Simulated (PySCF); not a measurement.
**Deuteron quadrupole couplings in `CC(C)(C)[Se][SiH3]`**

Compound: C₄H₁₂SeSi.
Cartesian coordinates in Å at the PBE0-D3(BJ)/def2-SVP level; atoms count from 1:
```xyz
18
C4H12SeSi angstrom
C     -0.521   -0.804    1.116
C     -0.577   -0.122   -0.243
C     -1.717   -0.690   -1.080
C     -0.717    1.387   -0.101
Se     1.077   -0.550   -1.306
Si     2.715    0.088    0.132
H     -1.466   -0.624    1.657
H      0.294   -0.411    1.744
H     -0.382   -1.890    1.016
H     -2.678   -0.481   -0.581
H     -1.626   -1.780   -1.201
H     -1.751   -0.233   -2.081
H     -0.749    1.880   -1.083
H      0.114    1.824    0.473
H     -1.653    1.623    0.434
H      3.976   -0.042   -0.656
H      2.557    1.504    0.588
H      2.808   -0.779    1.347
```

Level: PBE0/pcSseg-1 (PySCF, non-relativistic); Q(2H) = 0.00286 b; rigid geometry, the same for H and D, with no vibrational averaging.

Task: Give the electric field gradient Vzz (the principal value of largest size), its asymmetry and the 2H coupling at each hydrogen.

Result: 
```csv
atom,bonded to,bond length (Å),Vzz (au),η,χzz (kHz)
H7,C1,1.104,0.2865,0.03,193
H8,C1,1.101,0.2907,0.04,195
H9,C1,1.100,0.2913,0.02,196
H10,C3,1.103,0.2879,0.03,193
H11,C3,1.100,0.2905,0.02,195
H12,C3,1.101,0.2896,0.03,195
H13,C4,1.099,0.2924,0.03,197
H14,C4,1.100,0.2905,0.04,195
H15,C4,1.104,0.2865,0.03,193
H16,Si6,1.492,0.1413,0.02,95
H17,Si6,1.496,0.1394,0.02,94
H18,Si6,1.495,0.1391,0.01,94
```

Task: Average by the element that carries the hydrogen.

Result: on C: 195 kHz over 9 positions, mean bond length 1.101 Å; on Si: 94 kHz over 3 positions, mean bond length 1.494 Å.

Task: Give the 2H NMR doublet splittings at H7 for a magnetic field along the z, y and x axes of the gradient: 3χ/2, 3χ(1 + η)/4, 3χ(1 − η)/4.

Result: With |χ| = 192.6 kHz and η = 0.029: 289, 149 and 140 kHz, to first order and without motion.

Isolated species at its PBE0-D3(BJ)/def2-SVP geometry, gas phase. The calculation is non-relativistic, for selenium too. With so small a basis the couplings can be 20 % off.

Cost: the PBE0/pcSseg-1 NMR shielding run behind this (18 atoms in its input) needed 23 s of wall time on one thread of Arm Neoverse V2, with a peak memory of 1.1 GiB. The host was shared with other jobs, which can slow a run.
